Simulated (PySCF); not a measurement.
Level of theory: PBE-D3(BJ)/def2-TZVP (PySCF). All species are isolated molecules in the gas phase. One relaxed conformer stands for a flexible species; it need not be the lowest. Delta-SCF ions had no search for a lower state. Excitations are Tamm–Dancoff values on a coarser integration grid. The basis has no diffuse functions, so Rydberg states are missing or too high.

Reference species (SMILES): `C=C[SiH]=C` (C–C–Si–C torsion 2°) (neutral, multiplicity 1).

```yaml
vertical ionisation energy (Delta-SCF): 8.12 eV
T1 excitation (TDA): 2.13 eV
```

Changed species: `C[SiH]1C=C1`.

**Question.** Give the shifts of the vertical ionisation energy (Delta-SCF) and T1 excitation (TDA).

**Answer.** the vertical ionisation energy (Delta-SCF) rises by 1.11 eV, to 9.23 eV; the T1 excitation (TDA) rises by 2.28 eV, to 4.41 eV.
